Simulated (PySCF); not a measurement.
Isomers of C4H8O2Si2, mass 144.006 u with the commonest isotopes. The calculation used PBE0/def2-SVPD in PySCF (dipole) on a GFN2-xTB geometry, gas phase. One conformer each, none proved a minimum here; rigid rotors.

Problem. Order these by radius of gyration √(Σ m r²/M), largest first.
A. `[SiH3:1][O:2][C:3]1=[CH:4][CH:5]=[CH:6][SiH2:7][O:8]1` with Si1–O2–C3–C4 180°
B. `[CH:1]#[C:2][C@H:3]([SiH2:4][SiH3:5])[C:6](=[O:7])[OH:8]` with C2–C3–Si4–Si5 -65°, C2–C3–C6–O7 60°, C3–C6–O8–H -178°
C. `[O:1]=[C:2]1[O:3][CH2:4][Si@H:5]1[SiH:6]1[CH2:7][CH2:8]1` with C4–Si5–Si6–C7 -96°
D. `[CH:1]#[C:2][Si:3]([OH:4])([OH:5])[SiH2:6][CH:7]=[CH2:8]` with C2–Si3–O4–H -61°, C2–Si3–O5–H -73°, C2–Si3–Si6–C7 -147°, Si3–Si6–C7–C8 11°
E. `[O:1]=[C:2]([OH:3])[C:4]#[C:5][SiH2:6][CH2:7][SiH3:8]` with O1–C2–O3–H 0°, C5–Si6–C7–Si8 180°

Solution. E (3.091 Å), C (2.341 Å), D (2.257 Å), A (2.151 Å), B (2.099 Å).

Problem. Order these by out-of-plane moment Σ m c² = (Ia + Ib − Ic)/2, smallest first.
A. `[SiH3:1][O:2][C:3]1=[CH:4][CH:5]=[CH:6][SiH2:7][O:8]1` with Si1–O2–C3–C4 180°
B. `[O:1]=[C:2]1[O:3][CH2:4][Si@H:5]1[SiH:6]1[CH2:7][CH2:8]1` with C4–Si5–Si6–C7 -96°
C. `[O:1]=[C:2]([OH:3])[C:4]#[C:5][SiH2:6][CH2:7][SiH3:8]` with O1–C2–O3–H 0°, C5–Si6–C7–Si8 180°
D. `[CH:1]#[C:2][C@H:3]([SiH2:4][SiH3:5])[C:6](=[O:7])[OH:8]` with C2–C3–Si4–Si5 -65°, C2–C3–C6–O7 60°, C3–C6–O8–H -178°
E. `[CH:1]#[C:2][Si:3]([OH:4])([OH:5])[SiH2:6][CH:7]=[CH2:8]` with C2–Si3–O4–H -61°, C2–Si3–O5–H -73°, C2–Si3–Si6–C7 -147°, Si3–Si6–C7–C8 11°

Solution. A (5.86 u·Å²), C (7.37 u·Å²), B (38.82 u·Å²), E (80.50 u·Å²), D (108.83 u·Å²).

Problem. Order these by rotational constant B, largest first.
A. `[O:1]=[C:2]1[O:3][CH2:4][Si@H:5]1[SiH:6]1[CH2:7][CH2:8]1` with C4–Si5–Si6–C7 -96°
B. `[CH:1]#[C:2][Si:3]([OH:4])([OH:5])[SiH2:6][CH:7]=[CH2:8]` with C2–Si3–O4–H -61°, C2–Si3–O5–H -73°, C2–Si3–Si6–C7 -147°, Si3–Si6–C7–C8 11°
C. `[CH:1]#[C:2][C@H:3]([SiH2:4][SiH3:5])[C:6](=[O:7])[OH:8]` with C2–C3–Si4–Si5 -65°, C2–C3–C6–O7 60°, C3–C6–O8–H -178°
D. `[O:1]=[C:2]([OH:3])[C:4]#[C:5][SiH2:6][CH2:7][SiH3:8]` with O1–C2–O3–H 0°, C5–Si6–C7–Si8 180°
E. `[SiH3:1][O:2][C:3]1=[CH:4][CH:5]=[CH:6][SiH2:7][O:8]1` with Si1–O2–C3–C4 180°

Solution. C (1172 MHz), E (992.2 MHz), B (855.2 MHz), A (748.7 MHz), D (394.5 MHz).

```json
{"SMILES": "O=C1OC[Si@H]1[SiH]1CC1", "point group": "C1", "Ia (u·Å²)": "153.18", "Ib (u·Å²)": "674.99", "Ic (u·Å²)": "750.54", "κ": "-0.94", "μa (D)": "3.95", "μb (D)": "2.82", "μc (D)": "0.87"}
{"SMILES": "C#C[C@H]([SiH2][SiH3])C(=O)O", "point group": "C1", "Ia (u·Å²)": "312.05", "Ib (u·Å²)": "431.03", "Ic (u·Å²)": "525.43", "κ": "-0.36", "μa (D)": "1.10", "μb (D)": "0.24", "μc (D)": "0.95"}
{"SMILES": "[SiH3]OC1=CC=C[SiH2]O1", "point group": "Cs", "Ia (u·Å²)": "162.81", "Ib (u·Å²)": "509.35", "Ic (u·Å²)": "660.43", "κ": "-0.81", "μa (D)": "0.07", "μb (D)": "0.56", "μc (D)": "0.00"}
{"SMILES": "C#C[Si](O)(O)[SiH2]C=C", "point group": "C1", "Ia (u·Å²)": "223.38", "Ib (u·Å²)": "590.96", "Ic (u·Å²)": "653.35", "κ": "-0.89", "μa (D)": "0.96", "μb (D)": "0.03", "μc (D)": "0.59"}
{"SMILES": "O=C(O)C#C[SiH2]C[SiH3]", "point group": "Cs", "Ia (u·Å²)": "102.33", "Ib (u·Å²)": "1280.91", "Ic (u·Å²)": "1368.50", "κ": "-0.99", "μa (D)": "0.76", "μb (D)": "1.07", "μc (D)": "0.00"}
```

Time and hardware: 5 timed runs behind this (TDDFT PBE0/def2-SVPD; inputs of 16 atoms) took 81 s to 1.9 min of wall time each (median 1.7 min), on one thread of Arm Neoverse N1 or Intel Xeon at 2.7 GHz. The hosts were shared with other jobs.
